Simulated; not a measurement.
CH4BFO2, SMILES `OB(O)CF`. Charge 0, multiplicity 1. The geometry is a stationary point of PBE0-D4/def2-TZVP. It is one conformer, not always the lowest.

```xyz
9

O     0.599    0.383    1.390
B     0.141    0.308    0.114
O     0.168    1.325   -0.798
C    -0.485   -1.049   -0.403
F    -0.494   -2.047    0.556
H     0.969    1.228    1.653
H     0.545    2.153   -0.496
H    -1.516   -0.887   -0.740
H     0.072   -1.415   -1.274
```

Q: What is the dipole moment at ωB97M-V/def2-TZVPP? (Estimate.)

A: Computed: 3.73 D, with components (1.06, 3.56, -0.36) D in this frame, pointing from negative to positive charge.

Q: And with PBE, r2SCAN, B3LYP? (Best estimate.)

A: the program gave: PBE 3.58 D, r2SCAN 3.66 D, B3LYP 3.71 D.

Q: Give the Mulliken charges with ωB97M-V, r2SCAN, PBE in def2-TZVPP. (Estimate.)

A: Computed: 
| atom | ωB97M-V | r2SCAN | PBE |
| --- | --- | --- | --- |
| O1 | -0.26 | -0.29 | -0.24 |
| B2 | 0.27 | 0.31 | 0.20 |
| O3 | -0.29 | -0.33 | -0.26 |
| C4 | 0.00 | 0.08 | -0.02 |
| F5 | -0.24 | -0.25 | -0.22 |
| H6 | 0.17 | 0.19 | 0.18 |
| H7 | 0.17 | 0.19 | 0.18 |
| H8 | 0.10 | 0.05 | 0.09 |
| H9 | 0.10 | 0.05 | 0.09 |

B3LYP here is the variant with VWN-RPA as its local correlation; programs differ in this.

Wall times of runs on this molecule (9 atoms): PBE0-D4/def2-TZVPP single point, 3.3 s; B97M-V/def2-TZVPP single point, 12 s; wB97M-V/def2-TZVPP single point, 12 s; PBE0-D4/def2-TZVP relaxation, 29 s; PBE0-D4/def2-TZVP vibrational analysis, 2.3 min. They ran on 2 threads of Arm Neoverse V1. The hosts were shared, so the times are rough. The program was a development build.
